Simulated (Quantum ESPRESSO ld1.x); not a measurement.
All-electron atom: the neptunium ion Np47+ in [Kr] 4d10.

All-electron calculation, Dirac Kohn-Sham, LDA (Slater exchange, Perdew-Zunger correlation), spin-unpolarised, spherical densities, point nucleus. Program: ld1.x of Quantum ESPRESSO 7.5.

Energy parts (hartree):
part                     energy
total                 -27411.92
kinetic                34164.14
electron-nucleus      -67280.40
Hartree                 6086.76
exchange-correlation    -382.42

Orbitals (lengths in bohr, moments of r in powers of bohr):
orbital,occ.,eigenvalue (hartree),<r^4>
1s1/2,2,-4448.14,1.847e-07
2s1/2,2,-899.587,0.00002494
2p1/2,2,-870.548,0.00001423
2p3/2,4,-722.176,0.00002736
3s1/2,2,-287.002,0.0008596
3p1/2,2,-274.018,0.0007262
3p3/2,4,-239.194,0.001150
3d3/2,4,-219.009,0.0007198
3d5/2,6,-211.974,0.0008194
4s1/2,2,-124.811,0.01371
4p1/2,2,-119.013,0.01340
4p3/2,4,-108.145,0.01915
4d3/2,4,-99.1941,0.01757
4d5/2,6,-97.0285,0.01925

The highest occupied level is 4d5/2 at -2640.3 eV. The density falls to 0.001 e/bohr^3 at r = 0.90 bohr. For comparison, the ionisation energy in NIST's Atomic Spectra Database is 2675 eV (theoretical). In exact Kohn-Sham theory the highest level is minus the ionisation energy; the functional's error, spin-orbit coupling or QED terms that a run lacks, the filling of open shells and the uncertainty of a tabulated value can all part the two. Summed over all electrons, <r^2> = 2.422 bohr^2, which gives a Langevin (diamagnetic) susceptibility term of -1.92 x 10^-6 cm^3/mol.

The run behind this took 1.5 s of wall time on one thread (processor not recorded).
